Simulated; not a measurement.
Computed with an electronic-structure code on PBE0-D4/def2-TZVP structures; ΔE is electronic, products minus reactants. CCSD(T)/CBS is the MP2 limit (def2-TZVPP, def2-QZVPP) plus CCSD(T) − MP2 in def2-TZVPP, frozen cores. This one scheme is used for every species. Functionals use def2-TZVPP. B3LYP here is the variant with VWN-RPA as its local correlation; programs differ in this. No spin–orbit coupling; open shells (•) take unrestricted orbitals. For Ge outer-core shells are correlated without core-valence functions, which leaves a few kJ/mol of doubt a bond. Scalar relativity is left out up to krypton. Each species was taken in one conformer, which may not be the lowest.

Reaction (homolysis of the C–O bond): `BO[CH2][GeH3]` → `[CH2][GeH3]`• + `B[O]`•

`BO[CH2][GeH3]`:

```xyz
11

B    -1.299   -0.329   -1.632
O    -0.447    0.494   -1.004
C     0.701    0.017   -0.319
Ge    0.525    0.353    1.619
H    -1.097   -1.515   -1.643
H    -2.242    0.179   -2.165
H     0.845   -1.052   -0.502
H     1.572    0.553   -0.702
H     0.349    1.857    1.871
H     1.794   -0.148    2.329
H    -0.701   -0.409    2.148
```

`[CH2][GeH3]`•:

```xyz
7

C     0.350   -0.548   -0.963
Ge   -0.236    0.364    0.621
H    -0.063   -1.506   -1.259
H     1.139   -0.155   -1.594
H    -1.736    0.112    0.852
H     0.529   -0.141    1.861
H     0.018    1.875    0.482
```

`B[O]`•:

Cartesian coordinates in Å:
```
B 0.004 -0.011 -0.014
O -0.239 0.771 0.971
H -0.059 0.410 -1.148
H 0.294 -1.169 0.191
```

| level | ΔE (kJ/mol) | difference from CCSD(T)/CBS |
| --- | --- | --- |
| PBE-D4 | 308.6 | -32.7 |
| r2SCAN-D4 | 287.7 | -53.6 |
| PBE0-D4 | 315.4 | -25.9 |
| B3LYP-D4 | 305.6 | -35.7 |
| ωB97X-V | 330.0 | -11.3 |
| ωB97M-V | 330.8 | -10.5 |
| B2PLYP | 319.4 | -21.9 |
| PBE | 301.3 | -40.0 |
| r2SCAN | 285.7 | -55.6 |
| PBE0 | 309.1 | -32.2 |
| B3LYP | 294.0 | -47.3 |
| HF/def2-TZVPP | 193.9 | -147.4 |
| MP2/def2-TZVPP | 381.2 | 39.9 |
| SCS-MP2/def2-TZVPP | 368.8 | 27.5 |
| CCSD/def2-TZVPP | 318.6 | -22.7 |
| CCSD(T)/def2-TZVPP | 329.0 | -12.3 |
| HF/def2-QZVPP | 193.4 | -147.9 |
| MP2/def2-QZVPP | 388.1 | 46.8 |
| SCS-MP2/def2-QZVPP | 376.0 | 34.7 |
| HF/CBS(def2) | 193.3 | -148.0 |
| MP2/CBS(def2) | 393.5 | 52.2 |
| CCSD/CBS(def2) | 330.9 | -10.4 |
| CCSD(T)/CBS | 341.3 | 0 |

Largest T1 diagnostic among the species: 0.040.

From PBE to PBE0 (25 % exact exchange), in def2-TZVPP and without D4, ΔE moves by +7.8 kJ/mol. In def2-TZVPP, CCSD(T) changes the Hartree–Fock value by +135.1 kJ/mol (the triples alone add +10.5 kJ/mol) and MP2 changes it by +187.3 kJ/mol; breaking electron pairs costs correlation energy, which Hartree–Fock lacks. The D4 term adds +11.6 kJ/mol with B3LYP and +6.3 kJ/mol with PBE0; it sums over pairs of atoms, weighted by their polarisabilities, and B3LYP, whose exchange is more repulsive, gets the larger term.

CCSD(T)/CBS has its own doubt, a few kJ/mol and more with outer-core shells, so smaller differences from it don't rank the levels.

Wall-clock times of runs on species here (4 to 11 atoms): PBE-D4/def2-TZVPP single point (3 runs), 0.65 to 2.5 s each on 2 to 4 threads; B3LYP-D4/def2-TZVPP single point (3 runs), 0.85 to 5 s each on 2 to 4 threads; B97M-V/def2-TZVPP single point (2 runs), 1.7 to 10 s each on 2 threads; PBE0-D4/def2-TZVP relaxation (3 runs), 4.1 to 21 s each on 2 to 4 threads; PBE0-D4/def2-TZVP vibrational analysis (2 runs), 8.5 to 63 s each on 2 threads; CCSD(T)/def2-TZVPP single point (3 runs), 3.8 s to 2.9 min each on 2 to 4 threads. The processor was Arm Neoverse V1 (where recorded). Some hosts were shared, so the times are rough. The program was a development build.
